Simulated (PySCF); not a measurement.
The vertical singlet excitations below were computed for one of the candidates. Computed with TDDFT CAM-B3LYP/def2-SVPD, vertical, gas phase, core orbitals frozen in the response (PySCF 2.14.0, density-fitted response routines). Geometries: GFN2-xTB, one conformer each.

```json
{"state": "S1", "E (eV)": "5.53", "f": "0.082"}
{"state": "S2", "E (eV)": "5.80", "f": "0.0022"}
{"state": "S3", "E (eV)": "5.83", "f": "0.015"}
{"state": "S4", "E (eV)": "5.91", "f": "0.0004"}
{"state": "S5", "E (eV)": "6.44", "f": "0.0008"}
{"state": "S6", "E (eV)": "6.51", "f": "0.180"}
{"state": "S7", "E (eV)": "6.57", "f": "0.029"}
{"state": "S8", "E (eV)": "6.64", "f": "0.0096"}
```

Triplets computed (Tamm–Dancoff): 3.51, 4.74, 4.96 eV.

Orbital energies (eV): HOMO-3 -11.22, HOMO-2 -9.39, HOMO-1 -8.30, HOMO -7.57, LUMO 0.85, LUMO+1 1.13, LUMO+2 1.65.

Question: Which structure fits?
A. `Cc1c[nH]c(F)p1`
B. `[H]/N=C(/C)CC(=C)F`
C. `C/C(F)=P\CC#N`
D. `[H]/N=C\C=C(\F)CC`

Answer: A. Its S1, at 5.53 eV, is the highest among the candidates; the nearest of the others has S1 at 5.26 eV. S1 is HOMO→LUMO (89%). Löwdin shares by element: HOMO carbon 54% or more, phosphorus 29% (atoms not listed hold the other 18%); LUMO phosphorus 37%, carbon 35% or more, nitrogen 14%. At the same level the other candidates give, for their lowest levels:
- `[H]/N=C\C=C(\F)CC`: 4.84 eV (f 0.003); 6.04 eV (f 0.603); 7.22 eV (f 0.006); 7.44 eV (f 0.002); 7.52 eV (f 0.031); T1 3.49 eV; HOMO -8.71, LUMO -0.13 eV
- `[H]/N=C(/C)CC(=C)F`: 5.26 eV (f 0.003); 6.76 eV (f 0.089); 7.00 eV (f 0.153); 7.32 eV (f 0.052); 7.59 eV (f 0.092); T1 4.30 eV; HOMO -8.63, LUMO 0.59 eV
- `C/C(F)=P\CC#N`: 5.17 eV (f 0.025); 5.19 eV (f 0.194); 5.87 eV (f 0.002); 6.66 eV (f 0.012); 6.75 eV (f 0.006); T1 2.56 eV; HOMO -8.64, LUMO -0.82 eV

Timing: 4 timed runs behind this (TDDFT CAM-B3LYP/def2-SVPD; inputs of 12 to 15 atoms) needed 32 to 74 s of wall time each, on one thread of Intel Xeon Platinum 8488C (where recorded). Some hosts were shared with other jobs, which can slow a run.
